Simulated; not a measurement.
```yaml
crystal:
  periodic: [false, false, false]
  atoms:
    - {symbol: Fe, position_ang: [0.295297, -0.062962, 0.483026]}
    - {symbol: O, position_ang: [0.552862, -0.471801, 2.666252]}
    - {symbol: H, position_ang: [1.526259, -0.352300, 2.689955]}
    - {symbol: H, position_ang: [0.458555, -1.446189, 2.584662]}
    - {symbol: O, position_ang: [2.575617, 0.223531, 0.864236]}
    - {symbol: H, position_ang: [2.431794, 1.198444, 0.815337]}
    - {symbol: H, position_ang: [3.136517, 0.005972, 0.096120]}
    - {symbol: O, position_ang: [-1.637186, 0.323844, 0.513496]}
    - {symbol: C, position_ang: [-2.227757, 1.435072, 0.699209]}
    - {symbol: C, position_ang: [-3.763635, 1.346475, 0.635288]}
    - {symbol: F, position_ang: [-4.219964, 0.506493, 1.586548]}
    - {symbol: F, position_ang: [-4.152243, 0.870449, -0.564267]}
    - {symbol: F, position_ang: [-4.354204, 2.547900, 0.820791]}
    - {symbol: C, position_ang: [-1.617044, 2.686030, 0.938149]}
    - {symbol: C, position_ang: [-0.224280, 2.833738, 0.985326]}
    - {symbol: C, position_ang: [0.387032, 4.219914, 1.238841]}
    - {symbol: F, position_ang: [1.227692, 4.548114, 0.233836]}
    - {symbol: F, position_ang: [1.104676, 4.204363, 2.384533]}
    - {symbol: F, position_ang: [-0.544181, 5.189100, 1.341400]}
    - {symbol: O, position_ang: [0.648662, 1.906484, 0.841817]}
    - {symbol: H, position_ang: [-2.250134, 3.568589, 1.078099]}
    - {symbol: O, position_ang: [0.554593, -2.091342, 0.608266]}
    - {symbol: C, position_ang: [0.677560, -2.921709, -0.355619]}
    - {symbol: C, position_ang: [0.730035, -4.391045, 0.097781]}
    - {symbol: F, position_ang: [1.757810, -4.569814, 0.957871]}
    - {symbol: F, position_ang: [0.893939, -5.247513, -0.931607]}
    - {symbol: F, position_ang: [-0.408595, -4.719877, 0.741363]}
    - {symbol: C, position_ang: [0.774835, -2.618291, -1.722768]}
    - {symbol: C, position_ang: [0.718050, -1.287820, -2.190393]}
    - {symbol: C, position_ang: [0.837176, -1.013486, -3.701003]}
    - {symbol: F, position_ang: [1.936212, -0.264009, -3.943821]}
    - {symbol: F, position_ang: [-0.236917, -0.332686, -4.141232]}
    - {symbol: F, position_ang: [0.942153, -2.149659, -4.423974]}
    - {symbol: O, position_ang: [0.580522, -0.239632, -1.483292]}
    - {symbol: H, position_ang: [0.888290, -3.434366, -2.444223]}
basis:
  gaussian: {orbitals: def2-SVP}
magnetization: {spin_polarized: false, initial_magnetization: 4}
hamiltonian: {xc: hf}
correlation: {method: sc_nevpt2, active_space: {window: {electrons: 6, orbitals: 5}, shells: [{species: Fe, l: d, shell: 3}], states: [{multiplicity: 5, weights: [1, 1, 1, 1, 1]}, {multiplicity: 3, weights: [1, 1, 1, 1, 1, 1, 1, 1, 1, 1, 1, 1]}, {multiplicity: 1, weights: [1, 1, 1, 1, 1, 1]}]}}
scf: {omitted_lower_state_checks: [starts]}
```

```sh
$ dft run in.yaml --threads 2 --pin off --events-out ev --progress --plain --max-ram 22528MiB --backend cuda --devices 0, --max-vram 18GiB
```

(1) Does this run fit into the memory that it is given?

## Answers

(1) No. It has 453 basis functions, and the program plans for 23 GiB where 22 GiB are given.

Timing: the run behind this (35 atoms in its input) lasted 50 s of wall time on one NVIDIA H100 GPU, with 2 threads of AMD EPYC 7R13. The host and GPU were shared with other jobs. The program was a development build.
